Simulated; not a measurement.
Someone proposes this structure and relaxes it. Mo(O)2(OH)2 (intended: SMILES [O]=[Mo](=[O])([OH])[OH]), positions of Mo1 and O3 exchanged.

```xyz
7

Mo     1.2003    -0.7563     1.2814
O      1.4707     0.7687    -0.9221
O      0.4020     0.0007     0.0613
O     -0.4745    -1.2021    -0.8823
H     -0.7417    -1.9146    -1.4735
O     -0.7054     1.1862     0.7459
H     -1.1513     1.9174     1.1894
```
Charge 0, spin multiplicity 1.

### Question
Describe the outcome of relaxing it with B3LYP (VWN5)/def2-TZVP with def2 ECPs, restricted.

### Answer
After 17 energy evaluations the energy has fallen by 360.9 kcal/mol and it rearranges. Against the start: Newly counted as bonds: Mo1–O2 (2.69 → 1.89 Å), Mo1–O4 (2.77 → 1.84 Å), Mo1–O6 (2.77 → 1.84 Å), O2–O3 (1.64 → 1.45 Å). The end point (C2v): minimum.

Final geometry:
```xyz
7

Mo    -0.0089    -0.0055     0.0071
O      1.8200     0.3843    -0.2841
O      0.9563     0.9891    -1.2802
O     -0.6512    -1.6719    -0.4511
H     -0.3855    -2.3443    -1.0867
O     -0.9148     0.8938     1.3377
H     -0.8158     1.7545     1.7574
```

Another start of this set ends 111.6 kcal/mol lower at this level (the intended structure, SMILES [O]=[Mo](=[O])([OH])[OH]; C2). Bonds are judged by distance (1.2 times the sum of covalent radii, 1.32 for bridging hydrogen, 1.5 where pieces are held stiffly; atoms across a flat four-ring of two O, N, S or halogen bridges, and doubly bridged s-block atoms, are not joined).
